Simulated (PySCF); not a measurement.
PySCF input file for B(CCH)2(OH) (C4H3BO), SMILES C#CB(O)C#C, PBE/def2-TZVP. Coordinates come from a PBE-D3(BJ)/def2-SVP optimisation. Other conformers were not sampled.

```python
import numpy as np
from pyscf import gto, scf, dft, lo
from pyscf.data import radii
from pyscf.prop.polarizability import rks as pol

mol = gto.M(
    atom='''
    B    -0.42475690   -0.00944792    0.00000000
    C     0.38141409    1.30172904    0.00000000
    C     1.01371006    2.35642093    0.00000000
    H     1.57818045    3.27992398    0.00000000
    C     0.29416118   -1.36410761    0.00000000
    C     0.90787754   -2.42889072    0.00000000
    H     1.44111404   -3.37050523    0.00000000
    O    -1.79285990    0.00372012    0.00000000
    H    -2.13560797    0.91715012    0.00000000
    ''',
    basis='def2-TZVP',
    charge=0,
    spin=0,
    symmetry=True,
    max_memory=1600,
    verbose=4,
)
mf = dft.RKS(mol, xc='pbe').density_fit(auxbasis='def2-universal-jkfit')
mf.grids.level = 3
mf.conv_tol = 1e-10
mf.max_cycle = 100
mf.kernel()
mf.analyze()

# [left out here: the lines that compute and print the populations, bond orders and multipoles]
```

Log of the run:

```
PySCF version 2.14.0

[INPUT] verbose = 4
[INPUT] num. atoms = 9
[INPUT] num. electrons = 40
[INPUT] charge = 0
[INPUT] spin (= nelec alpha-beta = 2S) = 0
[INPUT] symmetry True subgroup None
[INPUT] Mole.unit = angstrom
[INPUT] Symbol           X                Y                Z      unit          X                Y                Z       unit  Magmom
[INPUT]  1 B     -0.424756900000  -0.009447920000   0.000000000000 AA   -0.802674210519  -0.017853981247   0.000000000000 Bohr   0.0
[INPUT]  2 C      0.381414090000   1.301729040000   0.000000000000 AA    0.720768170150   2.459911373993   0.000000000000 Bohr   0.0
[INPUT]  3 C      1.013710060000   2.356420930000   0.000000000000 AA    1.915634383116   4.452990191893   0.000000000000 Bohr   0.0
[INPUT]  4 H      1.578180450000   3.279923980000   0.000000000000 AA    2.982328825643   6.198158031593   0.000000000000 Bohr   0.0
[INPUT]  5 C      0.294161180000  -1.364107610000   0.000000000000 AA    0.555884066679  -2.577789787335   0.000000000000 Bohr   0.0
[INPUT]  6 C      0.907877540000  -2.428890720000   0.000000000000 AA    1.715639905244  -4.589938247298   0.000000000000 Bohr   0.0
[INPUT]  7 H      1.441114040000  -3.370505230000   0.000000000000 AA    2.723310849865  -6.369331786114   0.000000000000 Bohr   0.0
[INPUT]  8 O     -1.792859900000   0.003720120000   0.000000000000 AA   -3.388014190715   0.007030007951   0.000000000000 Bohr   0.0
[INPUT]  9 H     -2.135607970000   0.917150120000   0.000000000000 AA   -4.035714172738   1.733162541912   0.000000000000 Bohr   0.0

nuclear repulsion = 157.985964283502
point group symmetry = Cs
symmetry origin: [1.88972615e-09 3.30702070e-09 0.00000000e+00]
symmetry axis x: [1.00000000e+00 1.79932822e-09 0.00000000e+00]
symmetry axis y: [-1.79932822e-09  1.00000000e+00  0.00000000e+00]
symmetry axis z: [0. 0. 1.]
num. orbitals of irrep A' = 141
num. orbitals of irrep A" = 63
number of shells = 78
number of NR pGTOs = 300
number of NR cGTOs = 204
basis = def2-TZVP
[...]
MO #168 (A" #53), energy= 3.53987338784074 occ= 0
MO #169 (A' #116), energy= 3.70370451279256 occ= 0
MO #170 (A" #54), energy= 3.70447262257155 occ= 0
MO #171 (A' #117), energy= 3.77329786662062 occ= 0
MO #172 (A" #55), energy= 3.86444428533478 occ= 0
MO #173 (A' #118), energy= 3.87915333433679 occ= 0
MO #174 (A" #56), energy= 3.91662165269066 occ= 0
MO #175 (A' #119), energy= 3.94036641596538 occ= 0
MO #176 (A' #120), energy= 4.27981218347591 occ= 0
MO #177 (A' #121), energy= 4.30127748259979 occ= 0
MO #178 (A' #122), energy= 4.36048931272212 occ= 0
MO #179 (A" #57), energy= 4.60724797255112 occ= 0
MO #180 (A" #58), energy= 4.67971332254472 occ= 0
MO #181 (A' #123), energy= 4.70054815626125 occ= 0
MO #182 (A' #124), energy= 4.77998185857647 occ= 0
MO #183 (A' #125), energy= 4.81994744335473 occ= 0
MO #184 (A' #126), energy= 4.84533230156391 occ= 0
MO #185 (A" #59), energy= 5.1364830694716 occ= 0
MO #186 (A' #127), energy= 5.21131203994949 occ= 0
MO #187 (A' #128), energy= 5.24136007708843 occ= 0
MO #188 (A" #60), energy= 5.34913082822991 occ= 0
MO #189 (A' #129), energy= 5.38315671398442 occ= 0
MO #190 (A" #61), energy= 5.45374165201985 occ= 0
MO #191 (A' #130), energy= 5.51105054331854 occ= 0
MO #192 (A' #131), energy= 5.94481339209329 occ= 0
MO #193 (A' #132), energy= 6.15873708476331 occ= 0
MO #194 (A" #62), energy= 6.29032079092758 occ= 0
MO #195 (A" #63), energy= 6.54128876956622 occ= 0
MO #196 (A' #133), energy= 6.56987031958516 occ= 0
MO #197 (A' #134), energy= 6.73271500826518 occ= 0
MO #198 (A' #135), energy= 7.0636424032004 occ= 0
MO #199 (A' #136), energy= 15.6309858005504 occ= 0
MO #200 (A' #137), energy= 21.9275054970618 occ= 0
MO #201 (A' #138), energy= 21.9729780769668 occ= 0
MO #202 (A' #139), energy= 22.5982503237262 occ= 0
MO #203 (A' #140), energy= 22.9172832061603 occ= 0
MO #204 (A' #141), energy= 43.1205777177755 occ= 0
 ** Mulliken pop on meta-lowdin orthogonal AOs  **
 ** Mulliken pop  **
pop of  0 B 1s            1.99957
pop of  0 B 2s            0.71813
pop of  0 B 3s            0.00560
pop of  0 B 4s            0.00080
pop of  0 B 5s            0.00143
pop of  0 B 2px           0.67616
pop of  0 B 2py           0.85150
pop of  0 B 2pz           0.47471
pop of  0 B 3px           0.01238
pop of  0 B 3py           0.00868
pop of  0 B 3pz           0.00211
pop of  0 B 4px           0.00247
pop of  0 B 4py           0.00217
pop of  0 B 4pz           0.00017
pop of  0 B 3dxy          0.00225
pop of  0 B 3dyz          0.00063
pop of  0 B 3dz^2         0.00111
pop of  0 B 3dxz          0.00249
pop of  0 B 3dx2-y2       0.00140
pop of  0 B 4dxy          0.00075
pop of  0 B 4dyz          0.00011
pop of  0 B 4dz^2         0.00015
pop of  0 B 4dxz          0.00011
pop of  0 B 4dx2-y2       0.00045
pop of  0 B 4f-3          0.00015
pop of  0 B 4f-2          0.00012
pop of  0 B 4f-1          0.00060
pop of  0 B 4f+0          0.00043
pop of  0 B 4f+1          0.00071
pop of  0 B 4f+2          0.00001
pop of  0 B 4f+3          0.00054
pop of  1 C 1s            1.99985
pop of  1 C 2s            1.01683
pop of  1 C 3s            0.00550
pop of  1 C 4s            0.00052
pop of  1 C 5s            0.00014
pop of  1 C 2px           1.01073
pop of  1 C 2py           1.09162
pop of  1 C 2pz           0.97379
pop of  1 C 3px           0.00249
pop of  1 C 3py           0.00330
pop of  1 C 3pz           0.00062
pop of  1 C 4px           0.00063
pop of  1 C 4py           0.00120
pop of  1 C 4pz           0.00013
pop of  1 C 3dxy          0.00220
pop of  1 C 3dyz          0.00018
pop of  1 C 3dz^2         0.00095
pop of  1 C 3dxz          0.00008
pop of  1 C 3dx2-y2       0.00087
pop of  1 C 4dxy          0.00015
pop of  1 C 4dyz          0.00023
pop of  1 C 4dz^2         0.00006
pop of  1 C 4dxz          0.00009
pop of  1 C 4dx2-y2       0.00039
pop of  1 C 4f-3          0.00035
pop of  1 C 4f-2          0.00023
pop of  1 C 4f-1          0.00064
pop of  1 C 4f+0          0.00017
pop of  1 C 4f+1          0.00025
pop of  1 C 4f+2          0.00008
pop of  1 C 4f+3          0.00160
pop of  2 C 1s            1.99985
pop of  2 C 2s            1.02999
pop of  2 C 3s            0.00560
pop of  2 C 4s            0.00061
pop of  2 C 5s            0.00013
pop of  2 C 2px           1.05451
pop of  2 C 2py           1.11011
pop of  2 C 2pz           0.93247
pop of  2 C 3px           0.00198
pop of  2 C 3py           0.00420
pop of  2 C 3pz           0.00027
pop of  2 C 4px           0.00102
pop of  2 C 4py           0.00142
pop of  2 C 4pz           0.00044
pop of  2 C 3dxy          0.00186
pop of  2 C 3dyz          0.00012
pop of  2 C 3dz^2         0.00076
pop of  2 C 3dxz          0.00006
pop of  2 C 3dx2-y2       0.00068
pop of  2 C 4dxy          0.00012
pop of  2 C 4dyz          0.00019
pop of  2 C 4dz^2         0.00002
pop of  2 C 4dxz          0.00006
pop of  2 C 4dx2-y2       0.00021
pop of  2 C 4f-3          0.00034
pop of  2 C 4f-2          0.00014
pop of  2 C 4f-1          0.00087
pop of  2 C 4f+0          0.00010
pop of  2 C 4f+1          0.00033
pop of  2 C 4f+2          0.00004
pop of  2 C 4f+3          0.00200
pop of  3 H 1s            0.80895
pop of  3 H 2s            0.00682
pop of  3 H 3s            0.00396
pop of  3 H 2px           0.00042
pop of  3 H 2py           0.00082
pop of  3 H 2pz           0.00015
pop of  4 C 1s            1.99985
pop of  4 C 2s            1.00741
pop of  4 C 3s            0.00572
pop of  4 C 4s            0.00065
pop of  4 C 5s            0.00016
pop of  4 C 2px           0.99827
pop of  4 C 2py           1.09322
pop of  4 C 2pz           0.97165
pop of  4 C 3px           0.00346
pop of  4 C 3py           0.00344
pop of  4 C 3pz           0.00088
pop of  4 C 4px           0.00090
pop of  4 C 4py           0.00126
pop of  4 C 4pz           0.00015
pop of  4 C 3dxy          0.00207
pop of  4 C 3dyz          0.00011
pop of  4 C 3dz^2         0.00089
pop of  4 C 3dxz          0.00012
pop of  4 C 3dx2-y2       0.00108
pop of  4 C 4dxy          0.00018
pop of  4 C 4dyz          0.00026
pop of  4 C 4dz^2         0.00005
pop of  4 C 4dxz          0.00006
pop of  4 C 4dx2-y2       0.00040
pop of  4 C 4f-3          0.00036
pop of  4 C 4f-2          0.00021
pop of  4 C 4f-1          0.00067
pop of  4 C 4f+0          0.00017
pop of  4 C 4f+1          0.00022
pop of  4 C 4f+2          0.00011
pop of  4 C 4f+3          0.00167
pop of  5 C 1s            1.99985
pop of  5 C 2s            1.02898
pop of  5 C 3s            0.00561
pop of  5 C 4s            0.00066
pop of  5 C 5s            0.00014
pop of  5 C 2px           1.05495
pop of  5 C 2py           1.11184
pop of  5 C 2pz           0.92586
pop of  5 C 3px           0.00174
pop of  5 C 3py           0.00433
pop of  5 C 3pz           0.00023
pop of  5 C 4px           0.00100
pop of  5 C 4py           0.00156
pop of  5 C 4pz           0.00044
pop of  5 C 3dxy          0.00183
pop of  5 C 3dyz          0.00012
pop of  5 C 3dz^2         0.00074
pop of  5 C 3dxz          0.00004
pop of  5 C 3dx2-y2       0.00073
pop of  5 C 4dxy          0.00011
pop of  5 C 4dyz          0.00019
pop of  5 C 4dz^2         0.00002
pop of  5 C 4dxz          0.00007
pop of  5 C 4dx2-y2       0.00024
pop of  5 C 4f-3          0.00035
pop of  5 C 4f-2          0.00013
pop of  5 C 4f-1          0.00089
pop of  5 C 4f+0          0.00010
pop of  5 C 4f+1          0.00030
pop of  5 C 4f+2          0.00005
pop of  5 C 4f+3          0.00201
pop of  6 H 1s            0.80988
pop of  6 H 2s            0.00679
pop of  6 H 3s            0.00394
pop of  6 H 2px           0.00040
pop of  6 H 2py           0.00085
pop of  6 H 2pz           0.00015
pop of  7 O 1s            1.99993
pop of  7 O 2s            1.58585
pop of  7 O 3s            0.00321
pop of  7 O 4s            0.00089
pop of  7 O 5s            0.00003
pop of  7 O 2px           1.57054
pop of  7 O 2py           1.55073
pop of  7 O 2pz           1.70325
pop of  7 O 3px           0.00417
pop of  7 O 3py           0.00470
pop of  7 O 3pz           0.00118
pop of  7 O 4px           0.00009
pop of  7 O 4py           0.00038
pop of  7 O 4pz           0.00012
pop of  7 O 3dxy          0.00141
pop of  7 O 3dyz          0.00125
pop of  7 O 3dz^2         0.00307
pop of  7 O 3dxz          0.00092
pop of  7 O 3dx2-y2       0.00431
pop of  7 O 4dxy          0.00008
pop of  7 O 4dyz          0.00008
pop of  7 O 4dz^2         0.00038
pop of  7 O 4dxz          0.00004
pop of  7 O 4dx2-y2       0.00027
pop of  7 O 4f-3          0.00006
pop of  7 O 4f-2          0.00002
pop of  7 O 4f-1          0.00022
pop of  7 O 4f+0          0.00012
pop of  7 O 4f+1          0.00019
pop of  7 O 4f+2          0.00001
pop of  7 O 4f+3          0.00053
pop of  8 H 1s            0.62721
pop of  8 H 2s            0.00739
pop of  8 H 3s            0.00606
pop of  8 H 2px           0.00085
pop of  8 H 2py           0.00090
pop of  8 H 2pz           0.00140
 [note: PySCF takes these on meta-Lowdin orbitals]
 ** Mulliken atomic charges  **
charge of    0B =      0.23209
charge of    1C =     -0.11585
charge of    2C =     -0.15050
charge of    3H =      0.17888
charge of    4C =     -0.09564
charge of    5C =     -0.14511
charge of    6H =      0.17799
charge of    7O =     -0.43804
charge of    8H =      0.35618
Dipole moment(X, Y, Z, Debye):  0.38632,  1.39294,  0.00000
Mulliken charges [ 0.1494 -0.0007 -0.2579  0.1716  0.0325 -0.2702  0.1694 -0.3151  0.321 ] spin [0. 0. 0. 0. 0. 0. 0. 0. 0.]
lowdin charges [-0.6871  0.0066 -0.0426  0.1339  0.0232 -0.0378  0.1334  0.2485  0.2218] spin [0. 0. 0. 0. 0. 0. 0. 0. 0.]
meta_lowdin charges [ 0.2321 -0.1159 -0.1505  0.1789 -0.0956 -0.1451  0.178  -0.438   0.3562] spin [0. 0. 0. 0. 0. 0. 0. 0. 0.]
IAO charges [ 0.3064 -0.1477 -0.1778  0.2074 -0.1239 -0.1727  0.2065 -0.4725  0.3744] spin [0. 0. 0. 0. 0. 0. 0. 0. 0.]
bond order B1-C2: Mayer 1.100, Wiberg (Lowdin) 1.207
bond order B1-C3: Mayer 0.115, Wiberg (Lowdin) 0.383
bond order C2-C3: Mayer 2.754, Wiberg (Lowdin) 2.849
bond order C2-H4: Mayer -0.010, Wiberg (Lowdin) 0.118
bond order C3-H4: Mayer 0.985, Wiberg (Lowdin) 0.915
bond order B1-C5: Mayer 1.071, Wiberg (Lowdin) 1.212
bond order C2-C5: Mayer -0.034, Wiberg (Lowdin) 0.149
bond order B1-C6: Mayer 0.132, Wiberg (Lowdin) 0.392
bond order C5-C6: Mayer 2.782, Wiberg (Lowdin) 2.845
bond order C5-H7: Mayer -0.011, Wiberg (Lowdin) 0.118
bond order C6-H7: Mayer 0.986, Wiberg (Lowdin) 0.916
bond order B1-O8: Mayer 1.418, Wiberg (Lowdin) 1.981
bond order C2-O8: Mayer -0.005, Wiberg (Lowdin) 0.129
bond order C5-O8: Mayer -0.015, Wiberg (Lowdin) 0.123
bond order B1-H9: Mayer 0.026, Wiberg (Lowdin) 0.147
bond order O8-H9: Mayer 0.868, Wiberg (Lowdin) 0.926
dipole / D [0.3863 1.3929 0.    ] traceless quadrupole (Buckingham) / D A [[-2.1388 -5.2387  0.    ]
 [-5.2387 10.1455  0.    ]
 [ 0.      0.     -8.0066]]
ESP charges [ 0.5324 -0.2346 -0.2911  0.288  -0.0511 -0.3877  0.3091 -0.5791  0.4142]
Isotropic polarizability 63.8244995818
Polarizability anisotropy 51.338542724
```

The calculation finished and met its thresholds.

Cost: very roughly 80 core-seconds.
